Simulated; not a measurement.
The same ligand exchange along the group Mg, Zn, Cd.

Computed with an electronic-structure code on PBE0-D4/def2-TZVP structures; ΔE is electronic, products minus reactants. CBS: MP2 limit from def2 TZ/QZ plus the TZ coupled-cluster correction, frozen cores. This one scheme is used for every species. Elements past krypton have def2 core potentials. For Cd, Mg outer-core shells are correlated without core-valence functions, which leaves a few kJ/mol of doubt a bond. Scalar relativity is left out up to krypton. Each species was taken in one conformer, which may not be the lowest.

(1) Order these by ΔE at CCSD(T)/CBS, lowest first. (An estimate is asked.)
A. `[F][Mg][O][SiH3]` + CH₃SH → `C[S][Mg][F]` + `O[SiH3]`
B. `[F][Cd][O][SiH3]` + CH₃SH → `C[S][Cd][F]` + `O[SiH3]`
C. `[F][Zn][O][SiH3]` + CH₃SH → `C[S][Zn][F]` + `O[SiH3]`

Largest T1 diagnostic: 0.017, for `[F][Zn][O][SiH3]`.

Results:

(1) B (-14.7 kcal/mol), C (-7.0 kcal/mol), A (+10.5 kcal/mol).

Wall times of runs on species here: PBE0-D4/def2-TZVP vibrational analysis (8 runs), 7.5 to 75 s each. They ran on 2 to 4 threads of Arm Neoverse V2 or Intel Xeon 6975P-C (where recorded). Some shared hosts; development build.
